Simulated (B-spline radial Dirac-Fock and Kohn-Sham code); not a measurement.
Ac⁴⁺: input and output of one calculation

ΔSCF core binding energies without Breit or QED terms, calculated with a B-spline atomic structure program. Keys: rel is the Hamiltonian (dirac, or spin-free x2c and nr, where L3 and M5 stand for the whole 2p and 3d shells), method is hf or an exchange,correlation pair (spin-unpolarised, also for the hole states), nuc the nuclear model, radius_factor scales its radius, rmax is the box in bohr, h the logarithmic mesh step, order the B-spline order, points the quadrature points per cell, c_factor scales the speed of light, and damp, ndamp, maxit and tol steer the iteration. The run stops when the commutator error falls below 10·tol·max(1, Z/10), or the numerical noise floor, and the energy has settled to about 1e-8 Ha; the virial ratio is −V/T.

Input (task.json):

```json
{"items": [{"Z": 89, "q": 4, "cfg": [[1, 0, 2], [2, 0, 2], [2, 1, 6], [3, 0, 2], [3, 1, 6], [3, 2, 10], [4, 0, 2], [4, 1, 6], [4, 2, 10], [4, 3, 14], [5, 0, 2], [5, 1, 6], [5, 2, 10], [6, 0, 2], [6, 1, 5]], "A": 227, "rrms": 5.6697, "do": "settings", "holes": ["K", "L3", "M5"],
  "settings": [{"rel": "dirac", "method": "lda,vwn", "nuc": "fermi", "radius_factor": 1.0, "rmax": 45.0, "h": 0.3, "order": 8, "points": 10, "c_factor": 1.0, "maxit": 60, "damp": 0.5, "ndamp": 3, "tol": 1e-08}]}]}
```

Command: `python xray2_run.py task.json out`

Ground-state iterations:

```
iter   energy (Ha)        error
   1   -25753.19462780  2.77e+00
   2   -25756.58712640  2.29e-01
   3   -25757.27323710  7.06e-02
   4   -25757.32595267  3.09e-02
   5   -25757.33043876  7.91e-03
   6   -25757.33128846  1.48e-03
   7   -25757.33131070  1.94e-04
   8   -25757.33131121  2.25e-05
   9   -25757.33131121  1.07e-06
  10   -25757.33131121  3.33e-08
```

The ground state converged in 10 iterations, with total energy -25757.33131 Ha, virial ratio 1.83161 and highest orbital energy -50.70 eV. ΔSCF binding energies: K (1s) 107444.9 eV, L3 (2p3/2) 15909.8 eV, M5 (3d5/2) 3245.1 eV.
